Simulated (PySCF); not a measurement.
Magnetic shielding above rings: a mixed set.

NICS = −σ at a ghost point: NICS(0) at the centroid of the ring atoms, NICS(1) 1 Å to either side along the normal of their mean plane, zz for the tensor component along that normal. Level: GIAO PBE0/pcSseg-1 (PySCF, non-relativistic, gas phase) on the GFN2-xTB geometries, one conformer each. Atom numbers follow the mapped SMILES.

Question: Order these rings by mean NICS(1)zz, lowest (most negative) first (ppm).
A. ring C7–C8–C9 in `[CH2:1]=[C:2]([C:3]#[N:4])[S:5][CH2:6][CH:7]1[CH2:8][CH2:9]1`
B. ring C3–C4–Si5–Si6–C7–Si9 in `[N:1]#[C:2][C@@H:3]1[CH2:4][SiH2:5][SiH2:6][C@@H:7]([F:8])[SiH2:9]1`
C. ring C2–C3–O4–C5–N6 in `[CH3:1][c:2]1[cH:3][o:4][cH:5][n+:6]1[CH:7]=[O:8]` (charge +1)
D. ring C2–N3–N4–C6–C7 in `[CH3:1][C:2]1=[N:3][N:4]([SiH3:5])[CH2:6][C@@H:7]1[SiH3:8]`
E. ring C2–C3–C4–C5–C7–N8 in `[SiH3:1][c:2]1[cH:3][cH:4][c:5]([Cl:6])[cH:7][n:8]1`
F. ring P4–C5–C6–C7–C8 in `[CH3:1][P:2]([CH3:3])[P:4]1[CH:5]=[CH:6][CH2:7][CH2:8]1`
G. ring C5–C6–C7–C8–C9 in `[CH3:1][S:2](=[O:3])(=[O:4])[C:5]1=[CH:6][CH2:7][CH:8]=[CH:9]1`

Answer: E (-26.7), C (-23.8), A (-22.6), G (-11.7), F (-4.3), D (-2.1), B (4.8).

```json
{"SMILES": "[SiH3]c1ccc(Cl)cn1", "ring": "6-membered ring with N; formal bonds all aromatic", "NICS(0)": "-7.2", "NICS(1)": "-10.8", "NICS(1)zz": "-26.7", "HOMA": "0.99", "rms pucker (Å)": "0.00", "ring atoms with four or more neighbours": "0"}
{"SMILES": "Cc1coc[n+]1C=O", "ring": "5-membered ring with N and O; formal bonds all aromatic", "NICS(0)": "-11.6", "NICS(1)": "-9.5", "NICS(1)zz": "-23.8", "HOMA": "0.69", "rms pucker (Å)": "0.00", "ring atoms with four or more neighbours": "0"}
{"SMILES": "C=C(C#N)SCC1CC1", "ring": "3-membered carbocycle; formal bonds all single", "NICS(0)": "-44.1", "NICS(1)": "-8.5", "NICS(1)zz": "-22.6", "HOMA": "–", "rms pucker (Å)": "0.00", "ring atoms with four or more neighbours": "3"}
{"SMILES": "CS(=O)(=O)C1=CCC=C1", "ring": "5-membered carbocycle; formal bonds 2 double, 3 single", "NICS(0)": "-3.9", "NICS(1)": "-5.9", "NICS(1)zz": "-11.7", "HOMA": "–", "rms pucker (Å)": "0.00", "ring atoms with four or more neighbours": "1"}
{"SMILES": "CP(C)P1C=CCC1", "ring": "5-membered ring with P; formal bonds 1 double, 4 single", "NICS(0)": "-3.1", "NICS(1)": "-3.5", "NICS(1)zz": "-4.3", "HOMA": "–", "rms pucker (Å)": "0.11", "ring atoms with four or more neighbours": "2"}
{"SMILES": "CC1=NN([SiH3])C[C@@H]1[SiH3]", "ring": "5-membered ring with 2 N; formal bonds 1 double, 4 single", "NICS(0)": "-2.5", "NICS(1)": "-2.3", "NICS(1)zz": "-2.1", "HOMA": "–", "rms pucker (Å)": "0.03", "ring atoms with four or more neighbours": "2"}
{"SMILES": "N#C[C@@H]1C[SiH2][SiH2][C@@H](F)[SiH2]1", "ring": "6-membered ring with 3 Si; formal bonds all single", "NICS(0)": "-1.5", "NICS(1)": "-1.5", "NICS(1)zz": "4.8", "HOMA": "–", "rms pucker (Å)": "0.29", "ring atoms with four or more neighbours": "6"}
```

NICS(0) gives another order. The isotropic NICS(1) gives the same order. HOMA uses Krygowski's 1993 parameters; it is left out where a ring has a four-coordinate atom, a triple bond, no multiple bond or a kind of bond without parameters. NICS(1) and NICS(1)zz are means over the two faces.

Timing: 7 timed runs behind this (PBE0/pcSseg-1 NMR shielding; inputs of 14 to 20 atoms) needed 31 s to 1.8 min of wall time each (median 42 s), on one thread of Arm Neoverse V1 or Arm Neoverse V2 (where recorded). Some machines were shared with other jobs.
